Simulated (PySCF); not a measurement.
## MBr for M along the sixth-period p block

MP2 with triple-zeta basis sets in PySCF, for the lowest determinant that a PBE0 search found; no spin–orbit coupling. De refers to high-spin ground-configuration atoms.

```tsv
M	basis	reference, frozen orbitals	state (unpaired electrons)	Re (Å)	ωe (cm⁻¹)	De (eV)
Tl	x2c-TZVPPall	RHF, 43	singlet (closed shell)	2.631	195	4.11
Pb	def2-TZVPP	UHF, 13	doublet (π ↑)	2.598	218	3.41
Bi	def2-TZVPP	UHF, 13	triplet (π ↑↑)	2.575	232	2.54
At	x2c-TZVPPall	RHF, 43	singlet (closed shell)	2.545	255	2.11
```

The shortest bond is that of AtBr (2.545 Å), the longest that of TlBr (2.631 Å). TlBr is bound most strongly (4.11 eV) and AtBr least (2.11 eV).

The rows differ in basis set, which adds steps of its own.

The state changes along the series, so neighbouring rows are not always alike in their bonding.

Correlated steps freeze the inner cores (13 to 43 orbitals); shallow outer-core shells are correlated. These are scalar-relativistic numbers at best; spin–orbit coupling would shift them, the dissociation energy most. Where the molecule has an RHF reference, its open-shell atoms are computed with UHF. States were picked by a PBE0 search and need not be the measured ground states.
